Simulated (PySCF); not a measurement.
Structure elucidation problem

Molecular formula: C$_{7}$H$_{12}$O$_{2}$. Simulated spectra:

1H NMR (400 MHz, computed): δ 5.84 (br s, 1H), 5.82 (t, 1H), 2.98 (s, 2H), 2.32 (m, 2H), 2.06 (s, 3H), 0.99 (t, 3H).

13C{1H} NMR (computed): δ 175.0 (C), 138.4 (CH), 136.5 (C), 39.4 (CH2), 27.5 (CH3), 26.7 (CH2), 16.7 (CH3).

Calculated, not measured (PySCF): GIAO PBE0/pcSseg-1 shieldings, GFN2-xTB structure. One computed conformer, averaged over atoms made equivalent by symmetry, fast rotation or ring inversion, gas phase, relativity neglected.

δ = σ(ref) − σ, references computed at the same level: 1H (σref 31.72), 13C (σref 186.93) against TMS.

Task: Which of these isomers gave the spectra?
A. C=C(OC)C(=O)CCC
B. CC/C=C(/C)CC(=O)O
C. COC1CCC(=O)CC1

Result: B. 

The formula gives 2 degrees of unsaturation (no ring in the answer). 7 carbon signals for 7 carbons: no two carbons are equivalent. Carbon types of the structure: 2 × C, 1 × CH, 2 × CH2, 2 × CH3, leaving 1 H on heteroatoms. δC 175.0: carboxylic acid carbon; it is a carbonyl in resonance with an O or N lone pair, the region of acids, esters and amides. δC 138.4: alkene CH; an sp2 carbon of a C=C bond. δC 136.5: fully substituted alkene carbon; an sp2 carbon of a C=C bond. δC 27.5: allylic methyl carbon; a saturated carbon with 1 carbon neighbour and no heteroatom attached. δH 2.32: hydrogen on an allylic sp3 CH2; allylic position.

The others: COC1CCC(=O)CC1 would give 5 carbon signals, not 7; C=C(OC)C(=O)CCC would give 6 signals for carbon-bound and other non-exchanging H, not 5.

The OH or NH signal is concentration- and solvent-dependent in practice; the value given is the gas-phase one. Shifts are as computed. Against solution values, carbons near 30 ppm lie about +3 ppm off and those near 130 ppm about +5 ppm. Of 1211 compounds with measured shifts, 218 miss one by over three times the rms of a fit or turn the order of signals round; such compounds aren't used in these exercises. Hydrogen bonding in solution deshields acid and N–H amide carbonyl carbons by as much as 10 ppm beyond these values. Multiplicities follow the n + 1 count of equivalent neighbours, as no J values were calculated; m marks all less simple cases, F and P coupling included.

Timing: 3 timed runs behind this (PBE0/pcSseg-1 NMR shielding; inputs of 21 atoms) took 34 to 90 s of wall time each, on one thread of Arm Neoverse V1 or Intel Xeon at 2.7 GHz (where recorded). Some hosts were shared with other jobs.
